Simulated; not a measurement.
Isolated molecules relaxed with PBE0-D4/def2-TZVP; ΔE leaves out vibrations. CCSD(T)/CBS is the MP2 limit (def2-TZVPP, def2-QZVPP) plus CCSD(T) − MP2 in def2-TZVPP, frozen cores. Functionals use def2-TZVPP. B3LYP here is the variant with VWN-RPA as its local correlation; programs differ in this. HSE06 is defined as in plane-wave codes. One conformer a species, not always the lowest.

`CBC` + `O[SiH3]` → `C[BH-](C)[OH+][SiH3]`  (adduct formation)

```tsv
level	ΔE (kJ/mol)	difference from CCSD(T)/CBS
LDA (SPW92)	-70.4	-40.8
BLYP-D4	-21.5	8.1
B3LYP-D4	-22.7	6.9
CAM-B3LYP-D4	-26.4	3.2
r2SCANh	-27.1	2.5
HSE06	-23.2	6.4
LC-ωPBE	-23.6	6.0
CCSD/def2-SVP	-40.2	-10.6
MP2/def2-TZVPP	-34.6	-5.0
CCSD/CBS(def2)	-22.3	7.3
CCSD(T)/CBS	-29.6	0
```

Largest T1 diagnostic among the species: 0.011.

From BLYP to BHLYP (50 % exact exchange), in def2-TZVPP and without D4, ΔE moves by −12.0 kJ/mol. At CCSD(T), def2-SVP lies −16.6 kJ/mol from the extrapolated value and def2-TZVPP −2.5 kJ/mol. In def2-TZVPP, CCSD(T) changes the Hartree–Fock value by −54.6 kJ/mol (the triples alone add −7.3 kJ/mol) and MP2 changes it by −57.1 kJ/mol.

CCSD(T)/CBS has its own doubt, a few kJ/mol and more with outer-core shells, so smaller differences from it don't rank the levels.

Wall-clock times of runs on species here (6 to 16 atoms): BLYP-D4/def2-TZVPP single point (3 runs), 0.9 to 3.3 s each; PBE0-D4/def2-TZVP vibrational analysis (3 runs), 22 s to 4.8 min each. They ran on 2 to 4 threads of Arm Neoverse V1 (where recorded). Some hosts were shared, so the times are rough. The program was a development build.
